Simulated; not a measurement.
A set of 12 reactions (hydrogenolysis), with CCSD(T)/CBS values in kJ/mol:

| reaction | ΔE |
| --- | --- |
| `FC[SiH](S)Cl` + H₂ → `S[SiH2]Cl` + `CF` | -37.5 |
| `[CH3][SnH2][GaH2]` + H₂ → `[GaH2][SnH3]` + CH₄ | -39.8 |
| `FB(CCl)[SiH2]S` + H₂ → `FB[SiH2]S` + `CCl` | -3.9 |
| `[SiH3][Sb]([SiH3])[Cl]` + H₂ → `[SiH3][SbH][SiH3]` + HCl | 40.7 |
| `[NH2][Al]([NH2])[NH2]` + H₂ → `[NH2][AlH][NH2]` + NH₃ | 58.7 |
| `C[SiH](F)N[SiH](O)O` + H₂ → `C[SiH2]N[SiH](O)O` + H–F | 140.3 |
| `C[CH2][GeH]([OH])[OH]` + H₂ → `[OH][GeH2][OH]` + `CC` | -20.3 |
| `C#C[CH](Cl)[SnH3]` + H₂ → `C#CCCl` + `[SnH4]` | -30.8 |
| `O[SiH2][AsH2]` + H₂ → `[SiH3][AsH2]` + H₂O | 61.1 |
| `FCCCF` + H₂ → `CCCF` + H–F | -102.4 |
| `[F][Ge]1([SiH3])[BH][CH2]1` + H₂ → `[F][GeH]1[BH][CH2]1` + SiH₄ | 6.1 |
| `F[SiH](Cl)[NH][GeH2][Cl]` + H₂ → `Cl[SiH2][NH][GeH2][Cl]` + H–F | 129.8 |

Computed with an electronic-structure code on PBE0-D4/def2-TZVP structures; ΔE is electronic, products minus reactants. CCSD(T)/CBS adds triple-zeta CCSD(T) − MP2 to the extrapolated MP2 energy (def2 sets, frozen cores). This one scheme is used for every species. Functionals use def2-TZVPP. B3LYP here is the variant with VWN-RPA as its local correlation; programs differ in this. Elements past krypton have def2 core potentials. For As, Ga, Ge, Sb, Sn outer-core shells are correlated without core-valence functions, which leaves a few kJ/mol of doubt a bond. Scalar relativity is left out up to krypton. One conformer a species, not always the lowest.

Task: Give the mean, mean absolute and largest difference (level minus CCSD(T)/CBS, kJ/mol) for: PBE-D4, r2SCAN-D4, B3LYP-D4, ωB97M-V, PBE, r2SCAN, PBE0, HF/def2-TZVPP, CCSD(T)/def2-TZVPP, HF/def2-QZVPP, MP2/def2-QZVPP, HF/CBS(def2), MP2/CBS(def2), CCSD/CBS(def2). (Best estimate.)

Result: Computed: 
| level | mean | mean absolute | largest |
| --- | --- | --- | --- |
| PBE-D4 | 0.7 | 5.8 | 11.5 |
| r2SCAN-D4 | 3.0 | 6.0 | 13.3 |
| B3LYP-D4 | 0.2 | 4.7 | 12.0 |
| ωB97M-V | -0.7 | 5.4 | -10.7 |
| PBE | -4.9 | 7.2 | -11.7 |
| r2SCAN | 1.6 | 5.6 | 13.0 |
| PBE0 | -8.4 | 9.1 | -17.9 |
| HF/def2-TZVPP | -19.9 | 20.9 | -42.5 |
| CCSD(T)/def2-TZVPP | -3.5 | 4.0 | -14.2 |
| HF/def2-QZVPP | -19.5 | 20.5 | -42.1 |
| MP2/def2-QZVPP | 4.0 | 4.8 | 9.6 |
| HF/CBS(def2) | -19.5 | 20.5 | -42.0 |
| MP2/CBS(def2) | 5.3 | 6.4 | 12.5 |
| CCSD/CBS(def2) | -4.1 | 4.1 | -7.4 |

The largest T1 diagnostic in the set is 0.014, for `[F][Ge]1([SiH3])[BH][CH2]1` (customary mark 0.02).

CCSD(T)/CBS is a level of theory with its own doubt, and the functionals carry their triple-zeta basis error, so these figures describe this set and don't rank the functionals.

Wall-clock times of runs on species here (2 to 15 atoms): PBE-D4/def2-TZVPP single point (35 runs), 0.1 to 14 s each on 2 to 4 threads, plus one NVIDIA H100 GPU for 5 of the runs; r2SCAN-D4/def2-TZVPP single point (35 runs), 0.2 to 9 s each on 2 to 4 threads, plus one NVIDIA H100 GPU for 5 of the runs; MP2/def2-QZVPP single point (23 runs), 4.5 to 41 s each on 2 to 4 threads, plus one NVIDIA H100 GPU for 5 of the runs; PBE0-D4/def2-TZVP vibrational analysis (27 runs), 0.15 s to 4.2 min each on 2 to 4 threads. They ran on various AMD EPYC, Arm Neoverse and Intel Xeon processors (where recorded). Some hosts and some GPUs were shared with other jobs. The program was a development build.
